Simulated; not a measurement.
The numbers below are computed, except where a source is named.
Fm4+, configuration [Rn] 5f10.

Level of theory: scalar-relativistic Kohn-Sham, LDA (Slater exchange, Perdew-Wang correlation), spin-unpolarised, spherical densities, finite nucleus; Fermi nuclear charge, rms radius 5.89 fm (estimated from 0.836 A^(1/3) + 0.57 fm) (a radial shooting solver on a logarithmic mesh with Libxc functionals).

Energy parts (hartree):
| part | energy |
|---|---|
| total | -34672.7980 |
| kinetic | 42348.0071 |
| electron-nucleus | -89077.3289 |
| Hartree | 12588.7096 |
| exchange-correlation | -532.1857 |

Orbitals (lengths in bohr, moments of r in powers of bohr; <r^-3> diverges for s and p1/2):
orbital,occ.,eigenvalue (hartree),<r^-3>
1s,2,-5236.992,-
2s,2,-1013.504,-
2p,6,-815.4988,68270
3s,2,-263.8603,-
3p,6,-209.9281,17120
3d,10,-168.9256,1750
4s,2,-71.63139,-
4p,6,-54.07068,4704
4d,10,-38.46200,445.4
4f,14,-22.66596,102.8
5s,2,-17.84362,-
5p,6,-12.18019,1227
5d,10,-6.81319,97.97
6s,2,-3.87833,-
6p,6,-2.49624,207.2
5f,10,-1.90415,12.74

The highest occupied level is 5f at -51.815 eV. Summed over all electrons, <r^2> = 44.54 bohr^2, which gives a Langevin (diamagnetic) susceptibility term of -35.3 x 10^-6 cm^3/mol.

Timing: the run behind this took 0.17 s of wall time on one thread of Arm Neoverse V2. The host was shared, so the time is rough.
